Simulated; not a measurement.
Computed with an electronic-structure code on PBE0-D4/def2-TZVP structures; ΔE is electronic, products minus reactants. CBS: MP2 limit from def2 TZ/QZ plus the TZ coupled-cluster correction, frozen cores. This one scheme is used for every species. Functionals use def2-TZVPP. For Ga outer-core shells are correlated without core-valence functions, which leaves a few kJ/mol of doubt a bond. Scalar relativity is left out up to krypton. Each species was taken in one conformer, which may not be the lowest.

Reaction (hydrogenolysis of a Ga–O bond): `C[O][Ga]([O]C)[O]C` + H₂ → `C[O][GaH][O]C` + CH₃OH

```
         level  ΔE (kJ/mol)
        PBE-D4         17.5
       ωB97X-V         21.5
       ωB97M-V         18.0
          PBE0          9.7
       r2SCAN0         18.3
 CCSD/def2-SVP         28.1
MP2/def2-TZVPP         35.1
MP2/def2-QZVPP         33.3
```

**Question.** What does CCSD(T)/CBS give? (Best estimate.)

**Answer.** The program gave: +25.4 kJ/mol. The listed levels differ from it by -7.9, -3.9, -7.4, -15.7, -7.1, 2.7, 9.7, 7.9 kJ/mol.

Largest T1 diagnostic among the species: 0.014.

Leaving LDA and LC-ωPBE aside and taking each functional with its dispersion term where it has one, the values, not all of them listed here, spread over 14.1 kJ/mol, from B97M-V to BLYP-D4. The D4 term adds +9.9 kJ/mol with B3LYP and +5.7 kJ/mol with PBE0; it sums over pairs of atoms, weighted by their polarisabilities, and B3LYP, whose exchange is more repulsive, gets the larger term. In def2-TZVPP, CCSD(T) changes the Hartree–Fock value by +16.6 kJ/mol (the triples alone add +4.1 kJ/mol) and MP2 changes it by +23.2 kJ/mol.

B3LYP here is the variant with VWN-RPA as its local correlation; programs differ in this.

CCSD(T)/CBS has its own doubt, a few kJ/mol and more with outer-core shells, so smaller differences from it don't rank the levels.

Wall-clock times of runs on species here (2 to 16 atoms): BLYP-D4/def2-TZVPP single point (4 runs), 0.1 to 7 s each on 2 to 4 threads, plus one NVIDIA H100 GPU for one of the runs; PBE0-D4/def2-TZVP vibrational analysis (4 runs), 0.15 s to 3.3 min each on 2 to 4 threads, plus one NVIDIA H100 GPU for one of the runs. They ran on AMD EPYC 7R13 or Arm Neoverse V2 (where recorded). Some hosts and some GPUs were shared, so the times are rough. The program was a development build.
